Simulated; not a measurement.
Results of a calculation; reference values are marked as such.
Correlation energies from several functionals, in hartree. Species: Hg2+ [Xe] 4f14 5d10; Tc [Kr] 4d5 5s2; Hg [Hg]; As [Ar] 3d10 4s2 4p3. Code: a radial shooting solver on a logarithmic mesh with Libxc functionals. Model: non-relativistic Kohn-Sham, LDA (Slater exchange, Perdew-Wang correlation), spin-polarised, spherical densities, point nucleus. Every spin shell is full or empty, so the densities are truly spherical. Functionals are evaluated on that one density, not self-consistently.

functional,Hg2+,Tc,Hg,As
PW92,-8.2424,-3.9376,-8.3219,-2.9269
VWN5,-8.2761,-3.9556,-8.3557,-2.9410
PZ,-8.2488,-3.9301,-8.3288,-2.9213
Wigner,-4.2435,-2.1833,-4.3264,-1.6714
PBE,-4.8559,-2.1452,-4.9017,-1.5570
PW91,-5.2086,-2.3246,-5.2567,-1.6908
OP (B88),-4.2139,-2.0041,-4.2561,-1.4966
TPSS,-4.8534,-2.1473,-4.9000,-1.5596
SCAN,-4.8775,-2.1618,-4.9460,-1.5698
r2SCAN,-4.8907,-2.1790,-4.9618,-1.5811
Tao-Mo,-4.7484,-2.0628,-4.7922,-1.4850

Time and hardware: 4 timed runs behind this took 0.28 to 0.43 s of wall time each, on one thread (processor not recorded).
